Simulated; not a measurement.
`O=C[SiH2][SiH2][SiH3]` + `[OH][Mg][Cl]` → `[SiH3][O][Mg][Cl]` + `O=C[SiH2][SiH3]`  (cleavage of the Si–Si bond)

Isolated molecules relaxed with PBE0-D4/def2-TZVP; ΔE leaves out vibrations. CCSD(T)/CBS is the MP2 limit (def2-TZVPP, def2-QZVPP) plus CCSD(T) − MP2 in def2-TZVPP, frozen cores. DFT in def2-TZVPP. B3LYP here is the variant with VWN-RPA as its local correlation; programs differ in this. For Mg outer-core shells are correlated without core-valence functions, which leaves a few kJ/mol of doubt a bond. Each species was taken in one conformer, which may not be the lowest.

Problem. Is it downhill or uphill in electronic energy at CCSD(T)/CBS, and by how much? (Best estimate.)

Solution. The program gave: Downhill: ΔE = -26.0 kcal/mol.

Problem. What do these levels give: r2SCAN-D4, PBE0-D4, B2PLYP, r2SCAN, B3LYP, HF/def2-TZVPP, SCS-MP2/def2-TZVPP, HF/def2-QZVPP, MP2/def2-QZVPP, SCS-MP2/def2-QZVPP, HF/CBS(def2), CCSD/CBS(def2)? (Best estimate.)

Solution. Computed: r2SCAN-D4 -24.6, PBE0-D4 -21.7, B2PLYP -27.7, r2SCAN -25.0, B3LYP -27.5, HF/def2-TZVPP -33.4, SCS-MP2/def2-TZVPP -29.0, HF/def2-QZVPP -34.2, MP2/def2-QZVPP -27.5, SCS-MP2/def2-QZVPP -29.2, HF/CBS(def2) -34.3, CCSD/CBS(def2) -27.0 kcal/mol.

Largest T1 diagnostic among the species: 0.016.

From PBE to PBE0 (25 % exact exchange), in def2-TZVPP and without D4, ΔE moves by −1.5 kcal/mol. The D4 term adds +2.2 kcal/mol with B3LYP and +1.3 kcal/mol with PBE0; it sums over pairs of atoms, weighted by their polarisabilities, and B3LYP, whose exchange is more repulsive, gets the larger term.

Wall-clock times of runs on species here (4 to 13 atoms): PBE0-D4/def2-TZVPP single point (4 runs), 0.65 to 5.5 s each on 2 to 4 threads; CCSD(T)/def2-QZVPP single point, 20 s on 4 threads; PBE0-D4/def2-TZVP relaxation (4 runs), 11 s to 2.3 min each on 2 to 4 threads; PBE0-D4/def2-TZVP vibrational analysis (3 runs), 8.5 s to 2.6 min each on 2 to 4 threads. They ran on Arm Neoverse V1 or Arm Neoverse V2 (where recorded). Some hosts were shared, so the times are rough. The program was a development build.
